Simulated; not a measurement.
Species: I4+. Configuration: [Kr] 4d10 5s2 5p1 (the NIST ground configuration). Method: Dirac Kohn-Sham, PBE, spin-unpolarised, spherical densities, point nucleus; open shells are shared between the two j in proportion to 2j + 1; speed of light set to 102.777 atomic units (0.75 times the physical value, a model run); computed with a radial shooting solver on a logarithmic mesh with Libxc functionals.

Radial electron density D(r) = 4 pi r^2 rho(r):

r (bohr),D(r) (e/bohr)
0.003852,22.31
0.005097,31.59
0.006744,42.86
0.008923,55.05
0.01181,65.88
0.01562,72.23
0.02083,71.72
0.02757,66.01
0.03648,62.35
0.04826,68.86
0.06386,83.44
0.08449,89.72
0.1118,76.86
0.1479,63.02
0.1957,69.53
0.259,74.06
0.3426,50.02
0.4533,26.36
0.5998,26.64
0.7936,26.16
1.05,15.13
1.389,6.553
1.838,2.931
2.432,1.040
3.218,0.1931
4.258,0.01415
5.634,0.0003065

D(r) has 4 maxima, at r = 0.0176, 0.0805, 0.239, 0.687 bohr, and minima at 0.0359, 0.155, 0.507 bohr, inside which lie 2.05, 11.09, 29.01 electrons.

The calculation behind this took 0.11 s (wall time) on one thread (processor not recorded).
